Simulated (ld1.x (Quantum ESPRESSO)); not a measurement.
Scattering properties, ultrasoft potential for Sb (Z = 51)

| Item | Value |
| --- | --- |
| Element | Sb (Z = 51) |
| Generator | ld1.x (Quantum ESPRESSO) 7.5 |
| Type | ultrasoft |
| Functional | PBE |
| Relativity | scalar-relativistic |
| Frozen core | [Ar] 3d10 |
| Valence charge | 23 |
| Reference configuration | 4s2 4p6 4d10 5s1.75 5p3.25 |
| Partial waves | 4s (bound): rcut 1.00, rcutus 1.10 bohr; 5s (bound): rcut 1.00, rcutus 1.10 bohr; 4p (bound): rcut 1.20, rcutus 1.45 bohr; 5p (bound): rcut 1.20, rcutus 1.45 bohr; 4d (bound): rcut 0.80, rcutus 1.10 bohr; 4d channel at -1.9 Ry: rcut 0.80, rcutus 1.10 bohr |
| Local potential | all-electron potential smoothed inside 0.95 bohr (lloc = -1) |
| Core correction | none |
| Augmentation charge | built from norm-conserving waves at rcut, not smoothed further |

The phase is arctan(r·u′/u) with u = r·R(r), unwrapped; energies in Ry, scanned from -13 to 5 Ry. A pole is an energy at which the radial function vanishes at the test radius. The pseudo phase is shifted by a multiple of π to meet the all-electron one at the reference energy, and phase errors are pseudo minus all-electron; the curves can meet again beyond the range given. Levels narrower than the energy grid can be missing from the lists of poles.

Q: For each channel, where are the poles, and over which energies does the pseudopotential scatter like the atom?

A:

```tsv
channel	radius (bohr)	reference energy (Ry)	poles, all-electron	poles, pseudo	unbroken range about the reference energy with phases within 0.05 rad	phase error 1 Ry above the reference energy (rad)
s	1.61	-0.96	-10.70	-11.08, -7.14	not even at the reference energy	+0.616
p	1.61	-0.37	-7.03	-7.36, 3.22	not even at the reference energy	+0.284
d	1.61	-2.49	-1.36	-1.72	not even at the reference energy	-0.057
```

A Bessel basis up to 400 Ry misses an occupied level by 2.48 Ry, so cutoffs and ghosts were not judged. Its overlap operator is not positive definite in a basis up to 400 Ry (lowest eigenvalue p -0.20), so the file is unfit for use: the generalised eigenproblem breaks down once the basis is large enough, and its test numbers describe a broken file. The potential misses its own reference levels by up to 5.0 eV, so it is not fit for use.

Phases in the p channel:

| E (Ry) | all-electron | pseudo |
| --- | --- | --- |
| -13.00 | 1.363 | 1.360 |
| -12.04 | 1.348 | 1.347 |
| -11.08 | 1.326 | 1.327 |
| -10.12 | 1.291 | 1.288 |
| -9.16 | 1.214 | 1.181 |
| -8.20 | 0.781 | -0.422 |
| -7.24 | -1.497 | -1.596 |
| -6.28 | -1.687 | -1.694 |
| -5.32 | -1.751 | -1.736 |
| -4.36 | -1.796 | -1.765 |
| -3.40 | -1.839 | -1.790 |
| -2.44 | -1.887 | -1.816 |
| -1.48 | -1.951 | -1.845 |
| -0.52 | -2.043 | -1.883 |
| 0.44 | -2.195 | -1.939 |
| 1.40 | -2.481 | -2.051 |
| 2.36 | -3.042 | -2.716 |
| 3.32 | -3.732 | -4.761 |
| 4.28 | -4.146 | -4.975 |

Cost: the calculation behind this took 12 s of wall time on one thread (processor not recorded).
